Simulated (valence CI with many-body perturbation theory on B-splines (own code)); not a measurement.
**Sensitivity of CI+MBPT for Rf40+**

Computed by configuration interaction combined with many-body perturbation theory (CI+MBPT): four valence electrons over a frozen Dirac-Fock core [Kr] 4d10 4f14, a basis of 6 s, 6 p, 5 d, 3 f, 1 g functions for each j, with the one-electron correlation potential Σ1, the two-electron term Σ2, the three-electron term Σ3, Breit, model QED; selected CI, second order for the rest, scaled by the run's own slope (own B-spline code, finite nucleus).

The last digits are not significant, and no measured levels were compared; by estimate large intervals hold to a few tenths of a per cent, small ones and those within an open d or f shell to about a per cent. The list stops below the first excitations out of the core. The start configuration was taken from a lighter ion of the sequence.

The reference run has the lowest level (5s^2 5p1/2^2) J=0 and an ionisation energy of 1662.03 eV. Its largest variational space holds 6223 state functions.

Levels are named by their leading jj configuration (3d3/2^4 stands for four electrons in 3d with j = 3/2), which in mixed levels can hold well under half, so a name can repeat and another be missing.

Changed runs:
A. QED terms on → off; Breit term on → off
B. highest l with Σ1, explicit Σ2 and valence Breit (higher l get mean screening factors) 3 → 1
C. scale of Σ2 1 → 1.2
D. scale of Σ2 1 → 3 (bad on purpose)

Excitation energies of the reference run in cm⁻¹, and shifts in cm⁻¹:

| Level | Reference | A | B | C | D |
| --- | --- | --- | --- | --- | --- |
| (5s^2 5p1/2 5p3/2) J=1 | 1280870 | +13914 | +171 | +984 | +9920 |
| (5s^2 5p1/2 5p3/2) J=2 | 1306570 | +14025 | +188 | +833 | +8388 |
| (5s 5p1/2^2 5p3/2) J=2 | 2032990 | +15903 | -57 | +1349 | +13394 |
| (5s 5p1/2^2 5p3/2) J=1 | 2118690 | +15832 | -584 | -288 | -3518 |
| Ionisation energy (eV) | 1662.03 | +3.29 | -0.0085 | +0.23 | +2.41 |

Timing: 5 timed runs behind this needed 27 to 43 s of wall time each (median 42 s), on one thread of Intel Xeon 6975P-C (Granite Rapids). The hosts were shared with other jobs.
